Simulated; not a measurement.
Question: Neutral californium is in [Rn] 5f(5/2: 6, 7/2: 4) 7s2. Calculated with a radial shooting solver on a logarithmic mesh with Libxc functionals: Dirac Kohn-Sham, PBE, spin-unpolarised, spherical densities, finite nucleus; Fermi nuclear charge, rms radius of each element as measured or else 0.836 A^(1/3) + 0.57 fm. Sub-shells are occupied by j as written (lower j first in brackets). One electron is removed from 7s1/2, 5f7/2, 5f5/2, 6p3/2 in turn, with full relaxation. Which removal costs least, and what does each cost?

Answer: 7s1/2 6.592 eV; 5f7/2 8.844 eV; 5f5/2 10.559 eV; 6p3/2 25.998 eV. The 7s1/2 electron leaves first.

Timing: 5 timed runs behind this needed 0.26 to 5.4 s of wall time each (median 0.28 s), on one thread (processor not recorded).
